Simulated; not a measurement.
Kr2+, 34 electrons, occupied as [Ar] 3d10 4s2 4p4. Calculated with a radial shooting solver on a logarithmic mesh with Libxc functionals: Dirac Kohn-Sham, RPBE, spin-unpolarised, spherical densities, finite nucleus; open shells fill j = l - 1/2 first; Fermi nuclear charge, rms radius 4.1884 fm.

X-ray form factor f0, the Fourier transform of the density (f0(0) = 34):

sin(theta)/lambda (1/angstrom),f0 (electrons)
0.05,33.537
0.1,32.260
0.15,30.449
0.2,28.420
0.25,26.418
0.3,24.573
0.4,21.442
0.5,18.851
0.6,16.554
0.8,12.630
1,9.764
1.25,7.581
1.5,6.391
2,5.068

Run time: the run behind this took 0.1 s (wall time) on one thread (processor not recorded).
